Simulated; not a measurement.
`CO[SiH2]OC` + `B[Si](O)(O)F` → `CO[SiH2][Si](O)(O)F` + `BOC`  (redistribution)

Gas-phase electronic energies from the program, PBE0-D4/def2-TZVP geometries. CCSD(T)/CBS is the MP2 limit (def2-TZVPP, def2-QZVPP) plus CCSD(T) − MP2 in def2-TZVPP, frozen cores. Functionals use def2-TZVPP. One conformer a species, not always the lowest.

| level | ΔE (kJ/mol) |
| --- | --- |
| PBE-D4 | -69.9 |
| r2SCAN-D4 | -56.6 |
| PBE | -69.4 |
| MP2/def2-TZVPP | -48.5 |
| HF/def2-QZVPP | -33.7 |
| SCS-MP2/def2-QZVPP | -45.4 |
| MP2/CBS(def2) | -48.1 |
| CCSD/CBS(def2) | -45.9 |

Q: What does CCSD(T)/CBS give? (Best estimate.)

A: the program gave: -49.6 kJ/mol. The listed levels differ from it by -20.3, -7.0, -19.8, 1.1, 15.9, 4.2, 1.5, 3.7 kJ/mol.

Largest T1 diagnostic among the species: 0.014.

In def2-TZVPP, CCSD(T) changes the Hartree–Fock value by −15.6 kJ/mol (the triples alone add −3.7 kJ/mol) and MP2 changes it by −14.2 kJ/mol. From PBE to PBE0 (25 % exact exchange), in def2-TZVPP and without D4, ΔE moves by +8.0 kJ/mol.

CCSD(T)/CBS has its own doubt, a few kJ/mol and more with outer-core shells, so smaller differences from it don't rank the levels.

Wall-clock times of runs on species here: PBE0-D4/def2-TZVP vibrational analysis (3 runs), 28 s to 3.4 min each. They ran on 2 to 4 threads of various Arm Neoverse and Intel Xeon processors. Shared hosts; development build.
